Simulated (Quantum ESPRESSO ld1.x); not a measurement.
Results of a calculation; reference values are marked as such.
Problem. The table gives one normalised radial function P(r) = r R(r) of Bk2+ in [Rn] 5f9 (r in bohr). Level of theory: scalar-relativistic Kohn-Sham, LDA (Slater exchange, Perdew-Zunger correlation), spin-polarised, spherical densities, point nucleus, Latter tail correction; open shells are filled with parallel spins first (spin-orbit coupling, left out, can overturn this in heavy ions) (ld1.x of Quantum ESPRESSO 7.5).

| r | P |
|---|---|
| 0.002604 | 0.1289 |
| 0.003501 | 0.1396 |
| 0.004707 | 0.1427 |
| 0.006328 | 0.1330 |
| 0.008508 | 0.1038 |
| 0.01135 | 0.0517 |
| 0.01526 | -0.0270 |
| 0.02051 | -0.1195 |
| 0.02758 | -0.1949 |
| 0.03708 | -0.2030 |
| 0.04945 | -0.1021 |
| 0.06649 | 0.1015 |
| 0.08939 | 0.2791 |
| 0.1202 | 0.2284 |
| 0.1603 | -0.0935 |
| 0.2155 | -0.3970 |
| 0.2898 | -0.2214 |
| 0.3896 | 0.3511 |
| 0.5238 | 0.5694 |
| 0.6986 | 0.0123 |
| 0.9392 | -0.7937 |
| 1.263 | -1.0494 |
| 1.698 | -0.7238 |
| 2.283 | -0.3006 |
| 3.044 | -0.0781 |
| 4.093 | -0.0106 |
| 5.503 | -0.0006 |

Which n and l does it have? It may be an empty orbital.

Solution. n = 6, l = 0: the number of nodes gives n - l - 1 = 5, the rise at small r (about r^(l+1), flatter next to the nucleus through relativity) gives l, and the extent must fit the shell. The curve is that of 6s up; the table hardly tells the two spins apart. 6s up: eigenvalue -70.802 eV, 5 radial nodes at r = 0.0139, 0.0580, 0.149, 0.327, 0.702 bohr, <r> = 1.32 bohr, 90 % of the charge inside 1.88 bohr.

The run behind this took 1.1 s on one thread (processor not recorded).
